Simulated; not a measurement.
Geometry (Å), basis def2-QZVPP:
```xyz
3

Sb    -0.61153    -0.48845     0.87283
I     -1.01211     1.89001    -0.40904
I      1.60056    -1.41999    -0.43086
```

Output of a run of the program:

```
WARN dft: RAYON_NUM_THREADS=1 ignored (pool sized by the plan → 1); use --threads N
Functional definition: HF
integrals: 0.41 GiB planned
654 factors; integrals over basis functions are off by at most 9.5e-1 eV
828 factors; integrals over basis functions are off by at most 9.0e-1 eV
mean field: 1.22 GiB planned
mean field evaluation 1: about -22657.2368 eV, gradient 1.1e1 eV
mean field evaluation 2: about -22657.9048 eV, gradient 9.2e0 eV
mean field evaluation 4: about -22658.3149 eV, gradient 8.9e-1 eV
mean field evaluation 8: about -22658.3357 eV, gradient 1.6e-6 eV
mean field -22658.33568375 eV, -832.6784780062 hartree, gradient 1.6e-6 eV, S^2 0.767932; 0 other end points of the search recorded, 0 dependent functions left out
27 core orbitals not correlated
reference -22658.33568375 eV, -832.6784780062 hartree; 10, 9 occupied and 209, 210 virtual orbitals, 828 factors
second order -11.26344085 eV of doubles, -0.00000000 eV of singles
Total energy: -22669.59912460 eV, -833.0924018229 hartree
```

Question: Write an input that produces this run.

Answer: Several could match; the one computed here: 
```yaml
crystal:
  periodic: [false, false, false]
  atoms:
    - {symbol: Sb, position_ang: [-0.61153293, -0.48845125, 0.87283156]}
    - {symbol: I, position_ang: [-1.01210683, 1.89001114, -0.40903937]}
    - {symbol: I, position_ang: [1.60056305, -1.41999201, -0.43085515]}
basis:
  gaussian:
    orbitals: def2-QZVPP.json
    fitting: {mean_field: def2-universal-jkfit, correlation: def2-QZVPP-RIFIT.json}
magnetization: {spin_polarized: true, initial_magnetization: 1}
correlation: {method: mp2, electrons: outside_noble_gas}
``` A basis named .json is the Basis Set Exchange file of that set.

Keys are those of the program.
